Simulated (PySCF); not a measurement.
Someone meant to run CAMB3LYP/6-31G (PySCF) on phosphorus atom (P), quartet.

Here is a job for PySCF.
```python
from pyscf import gto, scf, dft

mol = gto.M(
    atom='''
P     0.000000    0.000000    0.000000
''',
    basis='6-31g',
    charge=0,
    spin=3,
    verbose=4,
)

mf = dft.UKS(mol)
mf.xc = 'camb3lyp'
mf.omega = 0
mf.kernel()
```

What the program printed (banner, timings and long lists left out):

```
PySCF version 2.14.0

[INPUT] verbose = 4
[INPUT] num. atoms = 1
[INPUT] num. electrons = 15
[INPUT] charge = 0
[INPUT] spin (= nelec alpha-beta = 2S) = 3
[INPUT] symmetry False subgroup None
[INPUT] Mole.unit = angstrom
[INPUT] Symbol           X                Y                Z      unit          X                Y                Z       unit  Magmom
[INPUT]  1 P      0.000000000000   0.000000000000   0.000000000000 AA    0.000000000000   0.000000000000   0.000000000000 Bohr   0.0

nuclear repulsion = 0
number of shells = 7
number of NR pGTOs = 46
number of NR cGTOs = 13
basis = 6-31g
ecp = {}

******** <class 'pyscf.dft.uks.UKS'> ********
method = UKS
initial guess = minao
damping factor = 0
level_shift factor = 0
DIIS = <class 'pyscf.scf.diis.CDIIS'>
diis_start_cycle = 1
diis_space = 8
diis_damp = 0
SCF conv_tol = 1e-09
SCF conv_tol_grad = None
SCF max_cycles = 50
direct_scf = True
direct_scf_tol = 1e-13
number electrons alpha = 9  beta = 6
XC library pyscf.dft.libxc version 7.1.2
    S. Lehtola, C. Steigemann, M. J. T. Oliveira, and M. A. L. Marques,  SoftwareX 7, 1–5 (2018)
XC functionals = camb3lyp
    T. Yanai, D. P. Tew, and N. C. Handy,  Chem. Phys. Lett. 393, 51 (2004)
radial grids:
    Treutler-Ahlrichs [JCP 102, 346 (1995); DOI:10.1063/1.469408] (M4) radial grids

becke partition: Becke, JCP 88, 2547 (1988); DOI:10.1063/1.454033
pruning grids: <function nwchem_prune>
grids dens level: 3
symmetrized grids: False
atomic radii adjust function: <function treutler_atomic_radii_adjust>
small_rho_cutoff = 0
Set gradient conv threshold to 3.16228e-05
tot grids = 19184
init E= -350.192264043579

cycle= 1 E= -350.510371442132  delta_E= -0.318  |g|= 0.0574  |ddm|= 1.04
cycle= 2 E= -350.515158613758  delta_E= -0.00479  |g|= 0.0144  |ddm|= 0.177
cycle= 3 E= -350.515472337476  delta_E= -0.000314  |g|= 0.00284  |ddm|= 0.0588
cycle= 4 E= -350.515485529471  delta_E= -1.32e-05  |g|= 0.000323  |ddm|= 0.0132
cycle= 5 E= -350.515485690711  delta_E= -1.61e-07  |g|= 1.91e-05  |ddm|= 0.00164
cycle= 6 E= -350.515485691118  delta_E= -4.06e-10  |g|= 5.97e-07  |ddm|= 7.32e-05
Extra cycle  E= -350.515485691118  delta_E= -4.55e-13  |g|= 8.57e-08  |ddm|= 1.52e-06
converged SCF energy = -350.515485691118  <S^2> = 3.7517455  2S+1 = 4.0008727
```

Diagnose this run.

mf.omega = 0 was set on a range-separated functional. The run ends without an error, but with the wrong result: -350.51549 Eh against -341.24503 Eh for the correct input (-9.27 Eh). Mend: drop the line.
```diff
 mf.xc = 'camb3lyp'
-mf.omega = 0
 mf.kernel()
```
